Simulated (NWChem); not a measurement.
```tsv
	SMILES	formula	geometry optimised at
A	N[Se][SeH]	NH3Se2	PBE-D3(BJ)/def2-SVP
B	[OH2]->[Cu][Cl]	CuH2OCl	B3LYP/6-31G* (spherical d)
C	[OH][Be][SiH3]	BeSiH4O	PBE0/def2-SVP
D	[I][Cd][Br]	CdIBr	PBE-D3(BJ)/def2-SVP
```

### Question
Rank by dipole moment, lowest first, as NWChem gives it at B3LYP/def2-TZVP; def2 core potentials past Kr. Flexible species stand in one conformer each, which need not be the lowest.

### Answer
D (0.66 D), A (1.62 D), C (2.36 D), B (8.36 D)
